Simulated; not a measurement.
One elementary step

Start structure (GePNH8, singlet), relaxed at PBE0-D4/def2-TZVP:

| atom | x (Å) | y (Å) | z (Å) |
| --- | --- | --- | --- |
| Ge1 | -0.7766 | 0.1512 | -1.5621 |
| N2 | 0.6035 | 1.1233 | -0.8126 |
| H3 | -0.3067 | -1.3090 | -1.6210 |
| H4 | -1.9847 | 0.3082 | -0.6281 |
| H5 | -1.1722 | 0.6134 | -2.9842 |
| H6 | 0.5606 | -0.2978 | 1.4345 |
| P7 | 0.0180 | -1.3496 | 2.2203 |
| H8 | 1.4695 | 1.0588 | -1.3309 |
| H9 | 0.3861 | 2.1035 | -0.6913 |
| H10 | -0.0898 | -0.5467 | 3.3863 |
| H11 | 1.2925 | -1.8552 | 2.5891 |

The step: GeNH₅ ([NH2][GeH3]) + PH₃ → GePH₅ ([PH2][GeH3]) + NH₃; bonds formed: Ge1–P7, N2–H6; bonds broken: Ge1–N2, H6–P7. Computed with an electronic-structure code (basis: def2-TZVPP and def2-QZVPP); correlated methods freeze the cores. Filled d shells of the heavier atoms are correlated. The def2 sets are not built for correlating such inner shells, so the correlated values are less sure here. Extrapolation: Hartree–Fock as exp(−7.88 √X), correlation as X^−2.97. Energies below are by CCSD(T) at an estimated basis limit (MP2 extrapolated from triple and quadruple zeta, plus CCSD(T) − MP2 in triple zeta).

Problem. What are the electronic barrier and the energy of the step, from the start structure to the end structure? (To be estimated.)

Solution. Computed: Barrier 165.0 kJ/mol; step energy -32.3 kJ/mol (downhill); reverse barrier, their difference, 197.3 kJ/mol. Barrier and step energy count from the start structure, the reverse barrier from the end structure.

The saddle point: One imaginary mode of 345i cm⁻¹.
```
  pair  start (Å)  saddle (Å)  end (Å)
Ge1–P7       4.15        3.01     2.32
 N2–H6       2.66        1.09     1.01
Ge1–N2       1.85        1.98     3.35
 H6–P7       1.42        2.02     3.07
```

Zero-point energy (harmonic, PBE0-D4): ZPE is 193.7 kJ/mol at the start and 199.3 kJ/mol at the saddle, so the barrier goes from 165.0 to 170.7 kJ/mol.

The T1 diagnostic stays at or below 0.012.

Labels in which every atom is bracketed show which atoms are joined, not bond orders.

For scale, one of the runs: CCSD(T)/def2-TZVPP, 233 basis functions, launched by `dft run in.yaml --threads 4 --pin off --events-out ev --progress --plain --max-ram 9574MiB`. The run took 3.5 min on 4 CPU threads of an AMD EPYC (shared host), with 4 GiB of host memory at its peak.
